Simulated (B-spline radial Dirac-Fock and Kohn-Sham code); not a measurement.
Core-level shifts of seaborgium with charge state

The computed values come from a radial finite-basis atomic code: multi-electron Dirac-Fock with separately optimised hole states, Breit and Lamb-shift corrections added in first order. Each ion is free and in its tabulated ground configuration. The model has no electron correlation.

Reference: Sg⁸⁰⁺, [Ar] 3d8, with K (1s) 171185.1 eV, L1 (2s) 39074.7 eV, L2 (2p1/2) 38089.5 eV, L3 (2p3/2) 30153.7 eV, M4,5 (3d) 11239.8 eV, Kα1 (K-L3) 141031.4 eV, Kβ1 (K-M3) 159134.2 eV, Lℓ (L3-M1) 15644.1 eV. Shifts from it, in eV (a dash: the subshell is empty, belongs to an open shell averaged over j, or its hole state is left out as unreliable):

```csv
ion,configuration,K (1s),L1 (2s),L2 (2p1/2),L3 (2p3/2),"M4,5 (3d)",Kα1,Kβ1,Lℓ
Sg⁸¹⁺,[Ar] 3d7,+271.7,+263.1,+267.0,+260.6,+210.7,+11.15,+82.03,+60.08
Sg⁸²⁺,[Ar] 3d6,+546.0,+528.5,+536.4,+523.4,+423.1,+22.67,+165.30,+121.05
Sg⁸³⁺,[Ar] 3d5,+822.9,+796.1,+808.2,+788.4,+637.1,+34.55,+249.82,+182.91
Sg⁸⁴⁺,[Ar] 3d4,?,?,?,?,?,?,?,?
Sg⁸⁵⁺,[Ar] 3d3,+1384.4,+1338.1,+1359.0,+1325.0,+1070.0,+59.42,+422.61,+309.31
Sg⁸⁶⁺,[Ar] 3d2,+1669.0,+1612.4,+1637.9,+1596.6,+1288.9,+72.43,+510.89,+373.84
```

Q: Give the missing shifts for Sg⁸⁴⁺.

A: K (1s) +1102.4, L1 (2s) +1066.0, L2 (2p1/2) +1082.4, L3 (2p3/2) +1055.6, M4,5 (3d) +852.7, Kα1 +46.80, Kβ1 +335.59, Lℓ +245.67 (eV).

Over this range K (1s) moves by +1669.0 eV and Kα1 by +72.4 eV: a line is a difference of two levels that shift in the same direction.
